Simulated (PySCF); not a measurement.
Job file and geometry (Å, from PBE0-D3(BJ)/def2-SVP) of an NMR shielding run on TiCp*I3, C10H15I3Ti, GIAO PBE0/pcSseg-1 Ti:pcSseg-2 I:def2-TZVP NMR shielding, core potentials past Kr, else non-relativistic, gas phase (PySCF); density fitting, a coarse starting grid and PySCF grid level 2 are the driver's defaults:

```
$ OMP_NUM_THREADS=2 python probes_run.py task.json out

{"job": {"kind": "nmr", "xc": "PBE0", "basis": {"default": "pcSseg-1", "Ti": "pcSseg-2", "I": "def2-TZVP"}}, "charge": 0, "multiplicity": 1}
Ti    -0.003734     0.105912    -1.708955
C     -1.547105    -2.226633     0.388555
C     -0.699765    -1.009464     0.244273
C      0.724861    -0.985780     0.221333
C      1.604186    -2.189966     0.181251
C      1.144946     0.374550     0.321199
C      2.541376     0.865330     0.501736
C     -0.020659     1.191784     0.377350
C     -0.024463     2.660334     0.634695
C     -1.161087     0.337457     0.304521
C     -2.591452     0.756590     0.357739
H     -1.659831    -2.459508     1.461432
H     -1.100171    -3.100717    -0.102638
H     -2.550104    -2.082439    -0.033292
H      2.611924    -1.941200    -0.175459
H      1.196161    -2.962160    -0.486641
H      1.696009    -2.630932     1.188074
H      2.705536     1.824966    -0.006861
H      2.743236     1.014111     1.576160
H      3.278609     0.152122     0.111869
H      0.795818     3.169640     0.111178
H      0.099019     2.843275     1.715904
H     -0.963445     3.128737     0.314710
H     -2.717027     1.798389     0.035674
H     -2.981303     0.665779     1.385538
H     -3.216145     0.129320    -0.294069
I      2.301521    -0.090612    -2.887009
I     -0.942468     2.301034    -2.727524
I     -1.383984    -1.682109    -2.980183
```

**Question.** Write the output of this run.

**Answer.** 
```
coarse grid: 120416 points
cycle   1  E = -2104.1530544316  dE = -9.785e+01  |g| = 1.022e+01  |ddm| = 3.489e+01
cycle   2  E = -1566.8112970631  dE =  5.373e+02  |g| = 2.392e+01  |ddm| = 2.312e+02
cycle   3  E = -2103.7050412192  dE = -5.369e+02  |g| = 8.627e+00  |ddm| = 2.314e+02
cycle   4  E = -2072.0725183948  dE =  3.163e+01  |g| = 1.548e+01  |ddm| = 4.648e+01
cycle   5  E = -2129.8581356831  dE = -5.779e+01  |g| = 3.381e+00  |ddm| = 3.304e+01
cycle   6  E = -2130.6895324199  dE = -8.314e-01  |g| = 3.103e+00  |ddm| = 5.854e+00
cycle   7  E = -2131.7949168529  dE = -1.105e+00  |g| = 1.366e+00  |ddm| = 2.655e+00
cycle   8  E = -2131.6212010914  dE =  1.737e-01  |g| = 1.905e+00  |ddm| = 2.198e+00
cycle   9  E = -2132.1672198231  dE = -5.460e-01  |g| = 6.798e-01  |ddm| = 9.710e-01
cycle  10  E = -2132.2506785791  dE = -8.346e-02  |g| = 2.539e-01  |ddm| = 5.995e-01
cycle  11  E = -2132.2634389398  dE = -1.276e-02  |g| = 4.625e-02  |ddm| = 2.176e-01
cycle  12  E = -2132.2639111723  dE = -4.722e-04  |g| = 1.483e-02  |ddm| = 7.483e-02
cycle  13  E = -2132.2639578853  dE = -4.671e-05  |g| = 4.276e-03  |ddm| = 2.158e-02
cycle  14  E = -2132.2639619346  dE = -4.049e-06  |g| = 1.040e-03  |ddm| = 5.947e-03
final grid: 248048 points
cycle  15  E = -2132.2638756434  dE = -6.664e-07  |g| = 2.419e-03  |ddm| = 1.082e-02
cycle  16  E = -2132.2638512282  dE =  2.442e-05  |g| = 1.113e-02  |ddm| = 8.574e-03
cycle  17  E = -2132.2638766247  dE = -2.540e-05  |g| = 1.147e-03  |ddm| = 7.039e-03
cycle  18  E = -2132.2638769071  dE = -2.824e-07  |g| = 1.836e-04  |ddm| = 1.340e-03
cycle  19  E = -2132.2638769162  dE = -9.075e-09  |g| = 5.906e-05  |ddm| = 3.216e-04
cycle  20  E = -2132.2638769180  dE = -1.846e-09  |g| = 2.785e-05  |ddm| = 1.249e-04
cycle  21  E = -2132.2638769184  dE = -3.593e-10  |g| = 5.733e-06  |ddm| = 5.465e-05
converged SCF energy = -2132.2638769184

GIAO shielding tensors (ppm)
atom      isotropic    diamagn.    paramagn.     s11        s22        s33       span
  0 Ti   -1470.965    1605.924   -3076.889  -1731.687  -1374.610  -1306.599    425.089
  1 C      163.915     243.336     -79.421    146.605    168.104    177.036     30.431
  2 C       49.515     257.866    -208.351    -13.198     20.833    140.910    154.107
  3 C       40.319     255.348    -215.029    -19.902     -0.818    141.677    161.579
  4 C      166.152     245.106     -78.954    149.192    172.543    176.722     27.530
  5 C       45.173     256.499    -211.326    -16.365     11.134    140.749    157.114
  6 C      164.755     244.062     -79.306    146.364    170.379    177.522     31.158
  7 C       45.632     256.597    -210.965    -16.324     12.477    140.743    157.067
  8 C      164.631     243.971     -79.340    146.321    169.960    177.611     31.290
  9 C       40.083     255.438    -215.355    -19.872     -1.782    141.903    161.774
 10 C      166.318     245.189     -78.871    149.657    172.514    176.782     27.124
 11 H       29.182      28.658       0.524     24.804     25.859     36.883     12.079
 12 H       28.540      30.170      -1.630     26.652     26.903     32.065      5.413
 13 H       28.494      30.218      -1.725     26.517     26.981     31.983      5.466
 14 H       28.561      30.542      -1.981     24.486     28.433     32.764      8.277
 15 H       29.178      29.809      -0.631     25.185     28.944     33.405      8.220
 16 H       29.381      28.656       0.725     24.992     26.258     36.894     11.903
 17 H       28.894      29.779      -0.885     26.009     27.858     32.815      6.806
 18 H       29.279      28.661       0.617     24.805     26.176     36.855     12.050
 19 H       28.188      30.490      -2.302     25.028     27.665     31.871      6.844
 20 H       28.846      29.821      -0.975     26.103     27.703     32.733      6.630
 21 H       29.257      28.647       0.611     24.796     26.118     36.857     12.061
 22 H       28.186      30.482      -2.296     25.176     27.583     31.799      6.623
 23 H       28.641      30.518      -1.877     24.480     28.559     32.883      8.403
 24 H       29.397      28.650       0.747     25.056     26.207     36.927     11.872
 25 H       29.185      29.882      -0.697     25.074     29.016     33.466      8.392
 26 I          nan         nan         nan        nan        nan        nan        nan
 27 I          nan         nan         nan        nan        nan        nan        nan
 28 I          nan         nan         nan        nan        nan        nan        nan
```

**Question.** Turn these shieldings into chemical shifts. Scale: ⁴⁹Ti (-940.31 ppm) against TiCl4; ¹³C (184.41 ppm) and ¹H (31.27 ppm) vs TMS (reference shieldings calculated alike).

**Answer.** Averaging equivalent atoms: Ti 0: 531; C 2/3/5/7/9: 140.3; C 1/4/6/8/10: 19.3; H 11/12/13/14/15/16/17/18/19/20/21/22/23/24/25: 2.39 ppm. No reference was computed at this level for I. 

I is described by an effective core potential, so it has no shielding of its own here; spin–orbit effects on the atoms bonded to it, which can be large, are absent, and the values of these neighbours are rough.

Size and cost of the density-fitted run: 468 basis functions; peak memory 4.7 GiB.

Cost: the PySCF run behind this (29 atoms in its input) needed 2.7 min on 2 threads of AMD EPYC 9R45. The host was shared, so the time is rough.
